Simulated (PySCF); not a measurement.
**At: excitation energy**

At [Xe] 4f14 5d10 6s2 6p5 (2P) → At [Xe] 4f14 5d10 6s1 6p6 (2S), as a difference of total energies. Calculation: PySCF 2.14, in aug-cc-pVQZ-PP with one added diffuse shell each of s, p, d, f, g type with ECP60MDF (8s8p6d4f3g, 117 functions); a scalar-relativistic core potential. Correlated levels: valence: 5s2 5p6 5d10 frozen. The calculations carry no spin-orbit coupling.

```json
{"method": "UHF", "excitation energy (cm⁻¹)": "118820"}
{"method": "LDA", "excitation energy (cm⁻¹)": "102790"}
{"method": "PBE0", "excitation energy (cm⁻¹)": "106750"}
{"method": "r2SCAN", "excitation energy (cm⁻¹)": "105260"}
{"method": "r2SCANh", "excitation energy (cm⁻¹)": "106700"}
{"method": "TPSSh", "excitation energy (cm⁻¹)": "104560"}
{"method": "MP2 (valence)", "excitation energy (cm⁻¹)": "105090"}
{"method": "SCS-MP2 (valence)", "excitation energy (cm⁻¹)": "103340"}
```

Question: Estimate what PBE gives.

Answer: 102360 cm⁻¹, closest to LDA among the rows shown.

Question: Estimate what M06-2X gives.

Answer: 113400 cm⁻¹, closest to UHF among the rows shown.

The upper state lies above the first ionisation limit, where it may autoionise and the basis confines it.
